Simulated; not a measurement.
# Two structures, one formula

The two ends of one reaction step of CH₇FOSi, closed shell (PBE0-D4/def2-TZVP).

A:

```json
{"atom": "Si1", "x (Å)": "-0.9504", "y (Å)": "0.0218", "z (Å)": "-0.3509"}
{"atom": "F2", "x (Å)": "2.5953", "y (Å)": "0.9370", "z (Å)": "-0.0676"}
{"atom": "H3", "x (Å)": "-1.2121", "y (Å)": "-0.5343", "z (Å)": "-1.7059"}
{"atom": "H4", "x (Å)": "-2.2469", "y (Å)": "0.4714", "z (Å)": "0.2239"}
{"atom": "O5", "x (Å)": "0.0652", "y (Å)": "1.3456", "z (Å)": "-0.4883"}
{"atom": "H6", "x (Å)": "1.6911", "y (Å)": "1.1504", "z (Å)": "-0.2259"}
{"atom": "C7", "x (Å)": "-0.0695", "y (Å)": "-1.1804", "z (Å)": "0.7431"}
{"atom": "H8", "x (Å)": "-0.2138", "y (Å)": "2.0786", "z (Å)": "-1.0393"}
{"atom": "H9", "x (Å)": "-0.6533", "y (Å)": "-2.0982", "z (Å)": "0.8480"}
{"atom": "H10", "x (Å)": "0.9071", "y (Å)": "-1.4350", "z (Å)": "0.3255"}
{"atom": "H11", "x (Å)": "0.0872", "y (Å)": "-0.7569", "z (Å)": "1.7374"}
```

B:

```csv
atom,x (Å),y (Å),z (Å)
Si1,-0.6492,0.7712,-1.4428
F2,0.8568,0.3518,-1.7667
H3,-1.1436,1.4709,-2.6522
H4,-1.4091,-0.4471,-1.1121
O5,-0.7177,1.7329,-0.1280
H6,1.3432,-1.2309,0.5878
C7,0.6936,-1.3028,1.4600
H8,-0.4057,2.6360,-0.1975
H9,-0.0798,-2.0488,1.2771
H10,1.2825,-1.5981,2.3281
H11,0.2290,-0.3349,1.6463
```

Program: an electronic-structure code. Basis: def2-TZVPP. Cores are frozen in the correlated methods. B3LYP uses VWN-RPA correlation.

(1) Which structure is lower at CCSD(T), and by how much? (To be estimated.)

The T1 diagnostic stays at or below 0.011.

Answers

(1) Computed: B, by 122.4 kJ/mol (electronic energy, against the other). By their contacts, A is a complex of CH₆OSi ([CH3][SiH2][OH]) + HF and B is a complex of SiH₃OF ([OH][SiH2][F]) + CH₄.

All methods give the same order:

```
      method  E(B) − E(A) (kJ/mol)
       SPW92                 -93.4
      PBE-D4                -108.2
     BLYP-D4                -121.5
   r2SCAN-D4                -122.2
      B97M-V                -129.2
     PBE0-D4                -111.0
    B3LYP-D4                -123.1
  r2SCAN0-D4                -121.2
    BHLYP-D4                -128.9
CAM-B3LYP-D4                -124.6
     wB97X-V                -121.8
     wB97M-V                -121.2
      B2PLYP                -126.8
    PBE-QIDH                -117.2
  RPA on PBE                -125.4
          HF                -148.8
         MP2                -122.0
        CCSD                -125.7
     CCSD(T)                -122.4
```

Labels in which every atom is bracketed show which atoms are joined, not bond orders.

For scale, one of the runs: CCSD(T)/def2-TZVPP, 233 basis functions, launched by `dft run in.yaml --threads 4 --pin off --events-out ev --progress --plain --max-ram 9574MiB`. Hardware: 4 CPU threads of an AMD EPYC, shared host. Wall time 2.5 min; peak host memory 4.2 GiB.
